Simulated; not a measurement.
Po34+, configuration [Kr] 4d10 4f4. Calculated with a radial shooting solver on a logarithmic mesh with Libxc functionals: scalar-relativistic Kohn-Sham, BLYP, spin-polarised, spherical densities, finite nucleus; open shells are filled with parallel spins first (spin-orbit coupling, left out, can overturn this in heavy ions); Fermi nuclear charge, rms radius 5.5628 fm.

Unscreened Slater integrals over Kohn-Sham orbitals (eV). They are taken over the spin-up orbitals.

F0(4f,4f): 68.894
F2(4f,4f): 36.583
F4(4f,4f): 23.896
F6(4f,4f): 17.492
F0(4f,4d): 66.198
F2(4f,4d): 33.133
F4(4f,4d): 21.558
G1(4f,4d): 34.751
G3(4f,4d): 23.753
G5(4f,4d): 17.387
F0(4f,4p): 66.631
F2(4f,4p): 33.818
G2(4f,4p): 27.409
G4(4f,4p): 19.969
F0(4f,4s): 68.459
G3(4f,4s): 24.552
F0(4d,4d): 64.829
F2(4d,4d): 33.109
F4(4d,4d): 22.488
F0(4d,4p): 65.152
F2(4d,4p): 33.482
G1(4d,4p): 41.890
G3(4d,4p): 26.722
F0(4d,4s): 66.700
G2(4d,4s): 33.368
F0(4p,4p): 65.634
F2(4p,4p): 34.273
F0(4p,4s): 67.182
G1(4p,4s): 45.317
F0(4s,4s): 68.905

Derived for the open shells (J is the average intra-shell exchange parameter used in DFT+U). 4f: F4/F2 = 0.653, F6/F2 = 0.478, J = (286 F2 + 195 F4 + 250 F6)/6435 = 3.030 eV.

Run time: the calculation behind this needed 0.21 s of wall time on one thread (processor not recorded).
